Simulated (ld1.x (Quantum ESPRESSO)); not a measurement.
**silver (Ag): excitation energies, all-electron against ultrasoft**

- Element: silver (Ag)
- Generator: ld1.x (Quantum ESPRESSO) 7.5
- Type: ultrasoft
- Functional: PBEsol
- Relativity: fully relativistic
- Frozen core: [Ar] 3d10
- Valence charge: 19
- Reference configuration: 4s2 4p6 4d9 5s0 5p0 (charge +2)
- Partial waves: 4s (bound): rcut 1.15, rcutus 1.40 bohr; 5s (bound, empty): rcut 1.15, rcutus 1.40 bohr; 4p (bound): rcut 1.80, rcutus 1.95 bohr; 5p (bound, empty): rcut 1.80, rcutus 1.95 bohr; 4d (bound): rcut 1.10, rcutus 1.35 bohr; 4d channel at -1.6 Ry: rcut 1.10, rcutus 1.35 bohr
- Local potential: all-electron potential smoothed inside 1.65 bohr (lloc = -1)
- Core correction: none
- Augmentation charge: PSQ, inside the norm-conserving radii

Open shells are filled in proportion to 2j + 1 (rel_dist='average').

Energies are relative to the spin-unpolarised reference configuration 4s2 4p6 4d9 5s0 5p0; without spin polarisation the order of configurations can differ from experiment.

Its overlap operator is not positive definite in a basis up to 400 Ry (lowest eigenvalue s -0.17), so the file is unfit for use: the generalised eigenproblem breaks down once the basis is large enough, and its test numbers describe a broken file.

```json
{"valence configuration": "4s2 4p6 4d10 5s1 5p0", "charge": "0", "ΔE all-electron (eV)": "-29.862", "error AE − PS (meV)": "-1.3"}
{"valence configuration": "4s2 4p6 4d10 5s0 5p0", "charge": "+1", "ΔE all-electron (eV)": "-22.115", "error AE − PS (meV)": "+0.2"}
{"valence configuration": "4s2 4p6 4d8 5s0 5p0", "charge": "+3", "ΔE all-electron (eV)": "36.179", "error AE − PS (meV)": "+1.4"}
{"valence configuration": "4s2 4p6 4d9 5s1 5p0", "charge": "+1", "ΔE all-electron (eV)": "-16.695", "error AE − PS (meV)": "-1.3"}
{"valence configuration": "4s2 4p6 4d9 5s1 5p1", "charge": "0", "ΔE all-electron (eV)": "-21.260", "error AE − PS (meV)": "+3.4"}
{"valence configuration": "4s2 4p5 4d10 5s1 5p0", "charge": "+1", "ΔE all-electron (eV)": "35.457", "error AE − PS (meV)": "-204"}
{"valence configuration": "4s2 4p6 4d7 5s0 5p0", "charge": "+4", "ΔE all-electron (eV)": "87.868", "error AE − PS (meV)": "+12"}
```

ld1.x printed “convergence not achieved” for 3 of the counted tests; their residual had stalled under 1e-8, short of the target of 1e-14.

The ghost test of this file was not conclusive.

Cost: the run behind this took 7.4 s on one thread (processor not recorded).
